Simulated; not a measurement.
B V, configuration 1s1. All-electron calculation, scalar-relativistic Kohn-Sham, BLYP, spin-polarised, spherical densities, finite nucleus; open shells are filled with parallel spins first; Fermi nuclear charge, rms radius 2.406 fm. Program: a radial shooting solver on a logarithmic mesh with Libxc functionals.

Normalised radial functions P(r) = r R(r), r in bohr:

```
   r/bohr * 1s up (the largest magnitude, 1.64, reaches the edge; | marks zero)
  0.01587 |          *
  0.01848 |            *
  0.02151 |              *
  0.02504 |                *
  0.02892 |                  *
  0.03367 |                    *
   0.0392 |                       *
  0.04563 |                          *
  0.05312 |                              *
  0.06185 |                                 *
    0.072 |                                     *
  0.08382 |                                        *
  0.09758 |                                            *
   0.1136 |                                               *
   0.1322 |                                                  *
    0.154 |                                                    *
   0.1778 |                                                      *
    0.207 |                                                      *
    0.241 |                                                     *
   0.2805 |                                                   *
   0.3266 |                                               *
   0.3802 |                                          *
   0.4426 |                                   *
   0.5152 |                            *
   0.5998 |                      *
   0.6983 |               *
   0.8129 |          *
   0.9464 |     *
    1.102 |   *
```

1s up: eigenvalue -308.74 eV, 0 radial nodes, <r> = 0.301 bohr, 90 % of the charge inside 0.536 bohr.

Time and hardware: the calculation behind this took 0.07 s on one thread (processor not recorded).
